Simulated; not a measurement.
Relaxation of C2H12Si3 (intended: SMILES [SiH3]CC[SiH2][SiH3]; all coordinates scaled by 1.40). Method: B3LYP (VWN5)/def2-TZVP, restricted.

Input:
```yaml
crystal:
  periodic: [false, false, false]
  atoms:
    - { symbol: Si, position_ang: [-3.6002, 1.5943, 0.2513] }
    - { symbol: C, position_ang: [-1.4363, 0.1782, 0.6821] }
    - { symbol: C, position_ang: [-0.5088, -0.3632, -1.1666] }
    - { symbol: Si, position_ang: [1.6424, -1.8075, -0.752] }
    - { symbol: Si, position_ang: [3.8282, -0.0935, 0.6865] }
    - { symbol: H, position_ang: [-4.9327, 0.489, -0.8624] }
    - { symbol: H, position_ang: [-4.4592, 2.094, 2.0539] }
    - { symbol: H, position_ang: [-3.1037, 3.3097, -0.7726] }
    - { symbol: H, position_ang: [-1.8351, -1.0984, 1.4758] }
    - { symbol: H, position_ang: [-0.4624, 1.03, 1.5439] }
    - { symbol: H, position_ang: [-0.0998, 0.9125, -1.9567] }
    - { symbol: H, position_ang: [-1.4945, -1.2006, -2.0304] }
    - { symbol: H, position_ang: [2.3816, -2.4495, -2.5624] }
    - { symbol: H, position_ang: [1.1665, -3.4399, 0.4081] }
    - { symbol: H, position_ang: [4.2618, 1.5581, -0.4628] }
    - { symbol: H, position_ang: [5.5284, -1.2257, 0.941] }
    - { symbol: H, position_ang: [3.124, 0.5127, 2.5232] }
basis:
  gaussian: { orbitals: def2-TZVP }
hamiltonian:
  xc: b3lyp5
magnetization:
  spin_polarized: false
relax:
  f_tol: 0.004
  max_steps: 150
  escape_saddle: false
```

Output:

```
[...]
these checks for a lower state are left out or cut short: starts, cluster_reference, orbital_swaps, neighbouring_geometries, increment
integrals: 0.22 GiB planned
1671 factors; their error is unknown
mean field: 1.76 GiB planned
mean field -25899.32849336 eV, -951.7827669354 hartree, gradient 2.1e-5 eV, S^2 0.000000; 0 other end points of the search recorded, 0 dependent functions left out
the calculation of the forces begins
reference -25899.32885853 eV, -951.7827803555 hartree; 33, 33 occupied and 212, 212 virtual orbitals, 1671 factors
relax step  14: F+E_penalty+E_count = -25899.32849336 eV  Δ(F+E_penalty+E_count) = -1.012e-3 eV  max|allowed force component| = 3.037e-2 eV/Å  Δτ_max = 0.0212 Å  (29 SCF iters, accepted)
these checks for a lower state are left out or cut short: starts, cluster_reference, orbital_swaps, neighbouring_geometries, increment
integrals: 0.22 GiB planned
1671 factors; their error is unknown
mean field: 1.76 GiB planned
mean field -25899.32867189 eV, -951.7827734966 hartree, gradient 2.1e-5 eV, S^2 0.000000; 0 other end points of the search recorded, 0 dependent functions left out
the calculation of the forces begins
reference -25899.32903685 eV, -951.7827869085 hartree; 33, 33 occupied and 212, 212 virtual orbitals, 1671 factors
relax step  15: F+E_penalty+E_count = -25899.32867189 eV  Δ(F+E_penalty+E_count) = -1.785e-4 eV  max|allowed force component| = 4.610e-3 eV/Å  Δτ_max = 0.0134 Å  (30 SCF iters, accepted)
these checks for a lower state are left out or cut short: starts, cluster_reference, orbital_swaps, neighbouring_geometries, increment
integrals: 0.22 GiB planned
1671 factors; their error is unknown
mean field: 1.76 GiB planned
mean field evaluation 128: about -25899.3287 eV, gradient 2.1e-5 eV
mean field -25899.32872582 eV, -951.7827754783 hartree, gradient 2.1e-5 eV, S^2 0.000000; 0 other end points of the search recorded, 0 dependent functions left out
the calculation of the forces begins
reference -25899.32909053 eV, -951.7827888814 hartree; 33, 33 occupied and 212, 212 virtual orbitals, 1671 factors
relax step  16: F+E_penalty+E_count = -25899.32872582 eV  Δ(F+E_penalty+E_count) = -5.392e-5 eV  max|allowed force component| = 8.017e-3 eV/Å  Δτ_max = 0.0139 Å  (30 SCF iters, accepted)
these checks for a lower state are left out or cut short: starts, cluster_reference, orbital_swaps, neighbouring_geometries, increment
integrals: 0.22 GiB planned
1671 factors; their error is unknown
mean field: 1.76 GiB planned
mean field -25899.32875887 eV, -951.7827766928 hartree, gradient 2.1e-5 eV, S^2 0.000000; 0 other end points of the search recorded, 0 dependent functions left out
the calculation of the forces begins
reference -25899.32912311 eV, -951.7827900786 hartree; 33, 33 occupied and 212, 212 virtual orbitals, 1671 factors
relax step  17: F+E_penalty+E_count = -25899.32875887 eV  Δ(F+E_penalty+E_count) = -3.305e-5 eV  max|allowed force component| = 1.528e-2 eV/Å  Δτ_max = 0.0262 Å  (29 SCF iters, accepted)
these checks for a lower state are left out or cut short: starts, cluster_reference, orbital_swaps, neighbouring_geometries, increment
integrals: 0.22 GiB planned
1671 factors; their error is unknown
mean field: 1.76 GiB planned
mean field -25899.32879103 eV, -951.7827778748 hartree, gradient 1.8e-5 eV, S^2 0.000000; 0 other end points of the search recorded, 0 dependent functions left out
the calculation of the forces begins
reference -25899.32915531 eV, -951.7827912617 hartree; 33, 33 occupied and 212, 212 virtual orbitals, 1671 factors
relax step  18: F+E_penalty+E_count = -25899.32879103 eV  Δ(F+E_penalty+E_count) = -3.216e-5 eV  max|allowed force component| = 6.026e-3 eV/Å  Δτ_max = 0.0029 Å  (22 SCF iters, accepted)
these checks for a lower state are left out or cut short: starts, cluster_reference, orbital_swaps, neighbouring_geometries, increment
integrals: 0.22 GiB planned
1671 factors; their error is unknown
mean field: 1.76 GiB planned
mean field -25899.32880394 eV, -951.7827783493 hartree, gradient 7.4e-6 eV, S^2 0.000000; 0 other end points of the search recorded, 0 dependent functions left out
the calculation of the forces begins
reference -25899.32916817 eV, -951.7827917345 hartree; 33, 33 occupied and 212, 212 virtual orbitals, 1671 factors
relax step  19: F+E_penalty+E_count = -25899.32880394 eV  Δ(F+E_penalty+E_count) = -1.291e-5 eV  max|allowed force component| = 9.157e-4 eV/Å  Δτ_max = 0.0045 Å  (23 SCF iters, accepted)
these checks for a lower state are left out or cut short: starts, cluster_reference, orbital_swaps, neighbouring_geometries, increment
integrals: 0.22 GiB planned
1671 factors; their error is unknown
mean field: 1.76 GiB planned
mean field -25899.32880763 eV, -951.7827784849 hartree, gradient 9.5e-6 eV, S^2 0.000000; 0 other end points of the search recorded, 0 dependent functions left out
the calculation of the forces begins
reference -25899.32917178 eV, -951.7827918669 hartree; 33, 33 occupied and 212, 212 virtual orbitals, 1671 factors
relax step  20: F+E_penalty+E_count = -25899.32880763 eV  Δ(F+E_penalty+E_count) = -3.692e-6 eV  max|allowed force component| = 1.929e-3 eV/Å  Δτ_max = 0.0064 Å  (22 SCF iters, accepted)
these checks for a lower state are left out or cut short: starts, cluster_reference, orbital_swaps, neighbouring_geometries, increment
integrals: 0.22 GiB planned
1671 factors; their error is unknown
mean field: 1.76 GiB planned
mean field evaluation 160: about -25899.3288 eV, gradient 2.7e-5 eV
mean field -25899.32880999 eV, -951.7827785716 hartree, gradient 2.7e-5 eV, S^2 0.000000; 0 other end points of the search recorded, 0 dependent functions left out
the calculation of the forces begins
reference -25899.32917408 eV, -951.7827919517 hartree; 33, 33 occupied and 212, 212 virtual orbitals, 1671 factors
relax step  21: F+E_penalty+E_count = -25899.32880999 eV  Δ(F+E_penalty+E_count) = -2.357e-6 eV  max|allowed force component| = 1.998e-3 eV/Å  Δτ_max = 0.0048 Å  (22 SCF iters, accepted)
these checks for a lower state are left out or cut short: starts, cluster_reference, orbital_swaps, neighbouring_geometries, increment
integrals: 0.22 GiB planned
1671 factors; their error is unknown
mean field: 1.76 GiB planned
mean field -25899.32880971 eV, -951.7827785612 hartree, gradient 1.4e-5 eV, S^2 0.000000; 0 other end points of the search recorded, 0 dependent functions left out
the calculation of the forces begins
reference -25899.32917374 eV, -951.7827919390 hartree; 33, 33 occupied and 212, 212 virtual orbitals, 1671 factors
relax step  22: F+E_penalty+E_count = -25899.32880971 eV  Δ(F+E_penalty+E_count) = +2.829e-7 eV  max|allowed force component| = 2.412e-3 eV/Å  Δτ_max = 0.0071 Å  (22 SCF iters, accepted)
integrals: 0.22 GiB planned
1671 factors; their error is unknown
mean field: 1.76 GiB planned
mean field -25899.32880971 eV, -951.7827785612 hartree, gradient 1.8e-5 eV, S^2 0.000000; 1 other end points of the search recorded, 0 dependent functions left out
the calculation of the forces begins
reference -25899.32917374 eV, -951.7827919390 hartree; 33, 33 occupied and 212, 212 virtual orbitals, 1671 factors
Total energy: -25899.32917374 eV, -951.7827919390 hartree
Atom 0 at    -2.683169     1.152287     0.178625 Å, force     0.000129    -0.000021    -0.000082 eV/Å
Atom 1 at    -1.093047     0.177103     0.468665 Å, force     0.000287     0.000368     0.000701 eV/Å
Atom 2 at    -0.388484    -0.264507    -0.831552 Å, force    -0.000691    -0.001026     0.000512 eV/Å
Atom 3 at     1.184551    -1.290468    -0.569414 Å, force    -0.001565    -0.001234     0.002412 eV/Å
Atom 4 at     2.894756    -0.103554     0.531920 Å, force     0.001115     0.000680    -0.002362 eV/Å
Atom 5 at    -3.654299     0.331330    -0.588036 Å, force    -0.000229    -0.000440    -0.000315 eV/Å
Atom 6 at    -3.306356     1.544719     1.467748 Å, force    -0.000312     0.000172     0.000441 eV/Å
Atom 7 at    -2.394587     2.381422    -0.602984 Å, force     0.000067     0.000403    -0.000255 eV/Å
Atom 8 at    -1.336223    -0.695392     1.084390 Å, force     0.000519     0.000707    -0.000241 eV/Å
Atom 9 at    -0.424224     0.792974     1.079048 Å, force    -0.000697    -0.000905    -0.000823 eV/Å
Atom 10 at    -0.133102     0.607657    -1.442351 Å, force     0.000211     0.000129     0.000103 eV/Å
Atom 11 at    -1.068552    -0.866429    -1.444063 Å, force     0.000319     0.000703     0.000039 eV/Å
Atom 12 at     1.707389    -1.750495    -1.884580 Å, force     0.000961     0.000869     0.000166 eV/Å
Atom 13 at     0.852624    -2.500577     0.230718 Å, force    -0.000484    -0.000611    -0.000482 eV/Å
Atom 14 at     3.268512     1.109031    -0.241295 Å, force     0.001127     0.000688     0.000810 eV/Å
Atom 15 at     4.101989    -0.955887     0.674901 Å, force    -0.000134     0.000120     0.000161 eV/Å
Atom 16 at     2.472421     0.330986     1.888160 Å, force    -0.000624    -0.000602    -0.000784 eV/Å
Dipole moment:    -0.039732    -0.020194    -0.015893 e Å
```

Vibrations at the relaxed geometry, end of the output:

```
Atom 10 at    -0.133102     0.607657    -1.442351 Å, force     0.000195     0.000112     0.000092 eV/Å
Atom 11 at    -1.068552    -0.866429    -1.444063 Å, force     0.000328     0.000685     0.000042 eV/Å
Atom 12 at     1.707389    -1.750495    -1.884580 Å, force     0.000964     0.000864     0.000168 eV/Å
Atom 13 at     0.852624    -2.500577     0.230718 Å, force    -0.000484    -0.000606    -0.000478 eV/Å
Atom 14 at     3.268512     1.109031    -0.241295 Å, force     0.001122     0.000682     0.000807 eV/Å
Atom 15 at     4.101989    -0.955887     0.674901 Å, force    -0.000135     0.000119     0.000160 eV/Å
Atom 16 at     2.472421     0.330986     1.888160 Å, force    -0.000626    -0.000590    -0.000765 eV/Å
Dipole moment:    -0.039734    -0.020194    -0.015893 e Å
Vibrations: 50.63 56.08 86.43 130.75 156.16 163.97 237.81 363.81 407.80 491.68 514.97 540.58 598.09 662.21 679.04 713.07 769.65 803.38 872.90 913.32 937.47 943.43 950.10 955.97 957.23 958.85 1001.24 1092.02 1174.16 1280.64 1299.33 1453.31 1457.13 2188.24 2192.68 2205.56 2212.29 2213.53 2215.06 2216.51 2216.72 3008.19 3018.57 3038.33 3058.78 cm⁻¹, zero-point energy 3.313954 eV
```

Outcome: the intended bonds are there; minimum. Another start of this set ends 14.7 kcal/mol lower at this level (C[SiH2]C[SiH2][SiH3]; C1). Bonds are judged by distance (1.2 times the sum of covalent radii, 1.32 for bridging hydrogen, 1.5 where pieces are held stiffly; atoms across a flat four-ring of two O, N, S or halogen bridges, and doubly bridged s-block atoms, are not joined).
